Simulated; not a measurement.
Program: an electronic-structure code. Geometries: PBE0-D4/def2-TZVP. ΔE: electronic, gas phase. CCSD(T)/CBS adds triple-zeta CCSD(T) − MP2 to the extrapolated MP2 energy (def2 sets, frozen cores). This one scheme is used for every species. Functionals use def2-TZVPP. B3LYP here is the variant with VWN-RPA as its local correlation; programs differ in this. One conformer a species, not always the lowest.

Reaction (substitution at a C–O bond): `C#COC[SiH3]` + `[OH][AlH][SiH3]` → `[SiH3]C[O][AlH][SiH3]` + `C#CO`

```json
{"level": "PBE-D4", "ΔE (kJ/mol)": "9.5", "difference from CCSD(T)/CBS": "-5.2"}
{"level": "r2SCAN-D4", "ΔE (kJ/mol)": "12.6", "difference from CCSD(T)/CBS": "-2.1"}
{"level": "PBE0-D4", "ΔE (kJ/mol)": "9.4", "difference from CCSD(T)/CBS": "-5.3"}
{"level": "B3LYP-D4", "ΔE (kJ/mol)": "10.9", "difference from CCSD(T)/CBS": "-3.8"}
{"level": "ωB97X-V", "ΔE (kJ/mol)": "12.4", "difference from CCSD(T)/CBS": "-2.3"}
{"level": "ωB97M-V", "ΔE (kJ/mol)": "11.6", "difference from CCSD(T)/CBS": "-3.1"}
{"level": "B2PLYP", "ΔE (kJ/mol)": "15.9", "difference from CCSD(T)/CBS": "1.2"}
{"level": "PBE", "ΔE (kJ/mol)": "12.2", "difference from CCSD(T)/CBS": "-2.5"}
{"level": "r2SCAN", "ΔE (kJ/mol)": "13.5", "difference from CCSD(T)/CBS": "-1.2"}
{"level": "PBE0", "ΔE (kJ/mol)": "12.0", "difference from CCSD(T)/CBS": "-2.7"}
{"level": "B3LYP", "ΔE (kJ/mol)": "15.1", "difference from CCSD(T)/CBS": "0.4"}
{"level": "HF/def2-TZVPP", "ΔE (kJ/mol)": "15.6", "difference from CCSD(T)/CBS": "0.9"}
{"level": "MP2/def2-TZVPP", "ΔE (kJ/mol)": "17.1", "difference from CCSD(T)/CBS": "2.4"}
{"level": "SCS-MP2/def2-TZVPP", "ΔE (kJ/mol)": "16.9", "difference from CCSD(T)/CBS": "2.2"}
{"level": "CCSD/def2-TZVPP", "ΔE (kJ/mol)": "13.9", "difference from CCSD(T)/CBS": "-0.8"}
{"level": "CCSD(T)/def2-TZVPP", "ΔE (kJ/mol)": "14.1", "difference from CCSD(T)/CBS": "-0.6"}
{"level": "HF/def2-QZVPP", "ΔE (kJ/mol)": "15.6", "difference from CCSD(T)/CBS": "0.9"}
{"level": "MP2/def2-QZVPP", "ΔE (kJ/mol)": "17.4", "difference from CCSD(T)/CBS": "2.7"}
{"level": "SCS-MP2/def2-QZVPP", "ΔE (kJ/mol)": "17.2", "difference from CCSD(T)/CBS": "2.5"}
{"level": "HF/CBS(def2)", "ΔE (kJ/mol)": "15.6", "difference from CCSD(T)/CBS": "0.9"}
{"level": "MP2/CBS(def2)", "ΔE (kJ/mol)": "17.7", "difference from CCSD(T)/CBS": "3.0"}
{"level": "CCSD/CBS(def2)", "ΔE (kJ/mol)": "14.4", "difference from CCSD(T)/CBS": "-0.3"}
{"level": "CCSD(T)/CBS", "ΔE (kJ/mol)": "14.7", "difference from CCSD(T)/CBS": "0"}
```

Largest T1 diagnostic among the species: 0.014.

The D4 term adds −4.2 kJ/mol with B3LYP and −2.6 kJ/mol with PBE0; it sums over pairs of atoms, weighted by their polarisabilities, and B3LYP, whose exchange is more repulsive, gets the larger term.

CCSD(T)/CBS has its own doubt, a few kJ/mol and more with outer-core shells, so smaller differences from it don't rank the levels.

Wall-clock times of runs on species here (5 to 14 atoms): PBE-D4/def2-TZVPP single point (4 runs), 0.5 to 3.8 s each; B3LYP-D4/def2-TZVPP single point (4 runs), 0.65 to 6.5 s each; B97M-V/def2-TZVPP single point (3 runs), 1.4 to 9 s each; MP2/def2-QZVPP single point (3 runs), 13 to 38 s each; PBE0-D4/def2-TZVP relaxation (4 runs), 3.5 s to 1.9 min each; CCSD(T)/def2-TZVPP single point (4 runs), 2.7 s to 18 min each. They ran on 2 to 4 threads of Arm Neoverse V1 or Arm Neoverse V2. The hosts were shared, and the program was a development build.
